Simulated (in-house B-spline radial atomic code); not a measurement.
Ionisation energies with and without relativity, with size and susceptibility from the Dirac run. Dirac energy differences include first-order Breit, QED and recoil terms. NIST's values go from ground level to ground level; the uncertainty of those that are theory runs from under 0.1 % in few-electron ions to several per cent in heavy many-electron ones. Computed with a radial B-spline atomic code at the basis-set limit: non-relativistic Hartree-Fock and Dirac-Hartree-Fock, averages of the configuration (point nuclei without relativity, finite nuclei with it).

For ions that NIST doesn't list, the configuration is carried over from the isoelectronic series.

```tsv
ion	configuration	configuration after	ionisation non-relativistic (eV)	ionisation Dirac Breit and QED (eV)	tabulated value (eV)	radius at density 0.001 (bohr)	diamagnetic susceptibility (10⁻⁶ cm³/mol)
Cr3+	[Ar] 3d3	[Ar] 3d2	47.02	46.77	49.16	2.747	-10.435
Fe3+	[Ar] 3d5	[Ar] 3d4	?	?	?	?	?
Zn3+	[Ar] 3d9	[Ar] 3d8	59.47	59.03	59.573	2.546	-9.8507
Nb3+	[Kr] 4d2	[Kr] 4d1	?	?	?	?	?
Sn3+	[Kr] 4d10 5s1	[Kr] 4d10	?	?	?	?	?
Hg3+	[Xe] 4f14 5d9	[Xe] 4f14 5d8	49.65	48.15	48.55	3.215	-29.517
Pa3+	[Rn] 5f2	[Rn] 5f1	34.83	28.19	30.9	3.645	-41.486
Pu3+	[Rn] 5f5	[Rn] 5f4	40.07	32.50	35	3.52	-40.538
Fl3+	[Rn] 5f14 6d10 7s1	[Rn] 5f14 6d9 7s1	53.76	49.34	-	3.498	-44.161
Og3+	[Rn] 5f14 6d10 7s2 7p3	[Rn] 5f14 6d10 7s2 7p2	34.51	37.35	-	3.984	-51.951
```

(1) Fill in the row of Fe3+.

(2) Fill in the row of Nb3+.

(3) Fill in the row of Sn3+.

Answers

(1) ionisation non-relativistic (eV): 51.35; ionisation Dirac Breit and QED (eV): 51.04; tabulated value (eV): 54.91; radius at density 0.001 (bohr): 2.689; diamagnetic susceptibility (10⁻⁶ cm³/mol): -10.344.

(2) ionisation non-relativistic (eV): 36.26; ionisation Dirac Breit and QED (eV): 35.80; tabulated value (eV): 37.611; radius at density 0.001 (bohr): 3.288; diamagnetic susceptibility (10⁻⁶ cm³/mol): -20.015.

(3) ionisation non-relativistic (eV): 37.84; ionisation Dirac Breit and QED (eV): 39.25; tabulated value (eV): 40.74; radius at density 0.001 (bohr): 3.36; diamagnetic susceptibility (10⁻⁶ cm³/mol): -22.274.

Time and hardware: 40 timed runs behind this needed 0.04 to 2.3 s of wall time each (median 0.64 s), on one thread (processor not recorded).
